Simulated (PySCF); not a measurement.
Lowest singlet excitation (eV) of eight silicon and germanium compounds: TDA-PBE beside TDA-ωB97X, computed with PySCF for isolated molecules in the bases named; differences from unrounded values. The eight are the first of their class met in an unordered collection, after screening for sound electronic states; none was chosen by its value. Each molecule has one DFT geometry for both levels.

| molecule | basis | TDA-ωB97X | TDA-PBE | difference |
|---|---|---|---|---|
| C₂H₉ClOSi₂, SMILES C[SiH2][Si@H](OC)Cl | def2-SVPD | 6.82 | 5.85 | -0.97 |
| 4,5-dihydro-1,3-oxazol-2-ylsilane (C3H7NOSi), SMILES [SiH3]C1=NCCO1 | def2-SVPD | 6.17 | 5.54 | -0.62 |
| FGeH3S3, SMILES [F][Ge]([SH])([SH])[SH] | def2-SVPD | 5.68 | 4.51 | -1.17 |
| CH₇O₂PSi, SMILES C[Si](O)(O)P | def2-SVPD | 6.68 | 5.47 | -1.21 |
| Se(SH)(GeH3) (GeH4SSe), SMILES S[Se][GeH3] | def2-SVPD | 3.95 | 3.54 | -0.40 |
| CH₅FN₂Si₂, SMILES F[Si@@H]1C=N[SiH2]N1 | def2-SVPD | 3.68 | 3.42 | -0.26 |
| C4H9FSi, SMILES CC[SiH2]/C=C\F | def2-SVPD | 7.34 | 5.75 | -1.59 |
| C2H8ClNSi, SMILES C[C@H](N)[SiH2]Cl | def2-SVPD | 6.87 | 4.86 | -2.01 |

TDA-PBE lies below TDA-ωB97X in 8 and above it in 0 of the eight; the mean signed difference is -1.03 and the largest -2.01 eV.
